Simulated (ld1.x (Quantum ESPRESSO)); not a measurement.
**How hard is this manganese TM potential?**

```
Element                 : manganese
Generator               : ld1.x (Quantum ESPRESSO) 7.5
Type                    : norm-conserving Troullier–Martins (Kleinman–Bylander form)
Functional              : PBE
Relativity              : non-relativistic
Frozen core             : [Ne]
Valence charge          : 15
Reference configuration : 3s2 3p6 3d5 4s1.75 4p0 (charge +0.25)
Partial waves           : 3s (bound): rc 1.10 bohr; 3d (bound): rc 1.30 bohr; 3p (bound): rc 1.00 bohr
Local potential         : the p channel
Core correction         : Bessel-smoothed model core inside 0.75 bohr
```

Occupied shells without a wave of their own: 4s. They enter only through the test configuration that unscreens the potential, and ld1.x also counts them in the model core charge.

The pseudo-atom Hamiltonian at the reference potential is diagonalised in spherical Bessel functions j_l(qr) that vanish at 20 bohr, with q² up to the cutoff. All-electron valence levels (Ry): 3s -6.3271, 4s -0.4863, 3d -0.6538, 3p -4.1299, 4p -0.2005.

Q: How do the lowest levels (Ry) of each channel move with the cutoff, and are there ghosts?

A:

| cutoff (Ry) | s #1 | s #2 | s #3 | d #1 | p #1 | p #2 | p #3 | f #1 | Σ f·Δε (mRy) |
| --- | --- | --- | --- | --- | --- | --- | --- | --- | --- |
| 8 | -5.7713 | -0.4269 | -0.0421 | -0.0037 | -1.7734 | -0.1004 | 0.0255 | 0.0716 | 18624.1 |
| 21 | -6.0876 | -0.4872 | -0.0506 | -0.0159 | -3.5516 | -0.1722 | 0.0058 | 0.0716 | 7156.3 |
| 45 | -6.2752 | -0.4941 | -0.0514 | -0.1417 | -4.1166 | -0.2003 | 0.0003 | 0.0716 | 2749.9 |
| 90 | -6.3182 | -0.4966 | -0.0517 | -0.6132 | -4.1270 | -0.2011 | 0.0002 | 0.0716 | 239.3 |
| 160 | -6.3268 | -0.4972 | -0.0517 | -0.6537 | -4.1298 | -0.2012 | 0.0002 | 0.0716 | 2.3 |
| 300 | -6.3271 | -0.4973 | -0.0517 | -0.6538 | -4.1299 | -0.2012 | 0.0002 | 0.0716 | 0.0 |
| 400 | -6.3271 | -0.4973 | -0.0517 | -0.6538 | -4.1299 | -0.2012 | 0.0002 | 0.0716 | 0.0 |

Result: no extra level below or beside the all-electron valence levels (s, d, p, f tested); 10 mRy is reached at 140 Ry and 1 mRy at 230 Ry.

ld1.x takes every shell without a wave as core, so the model core holds the 4s electrons as well and exchange and correlation see them twice. This cancels in the reference configuration, but the file is broken for other ones, and its errors say nothing about a proper core correction. Its largest configuration-test error is -1755 meV.

Time and hardware: the calculation behind this took 0.86 s of wall time on one thread (processor not recorded).
